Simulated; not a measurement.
Someone proposes this structure and relaxes it. [GeH2]+ (intended: bonds Ge1–H2, Ge1–H3), bond Ge1-H3 stretched by 0.5 A.

```xyz
3

Ge    -0.0022    -0.1144     0.9020
H     -0.0233    -1.2205    -0.2692
H      0.0255     1.3350    -0.6327
```
Charge +1, spin multiplicity 2.

The numbers are results of frozen-core CCSD(T)/def2-TZVP, unrestricted, not measurements.

After 7 energy evaluations the energy has fallen by 31.2 kcal/mol and the intended bonds are there. Against the start: Newly counted as bonds: Ge1–H3 (2.11 → 1.54 Å). The end point (C2v): minimum.

Final geometry:
Bond lengths (Å): Ge1–H2 1.545, Ge1–H3 1.545; angles (°): H2–Ge1–H3 121.1.

At the end point <S²> of the reference = 0.76. Bonds are judged by distance (1.2 times the sum of covalent radii, 1.32 for bridging hydrogen, 1.5 where pieces are held stiffly; atoms across a flat four-ring of two O, N, S or halogen bridges, and doubly bridged s-block atoms, are not joined).
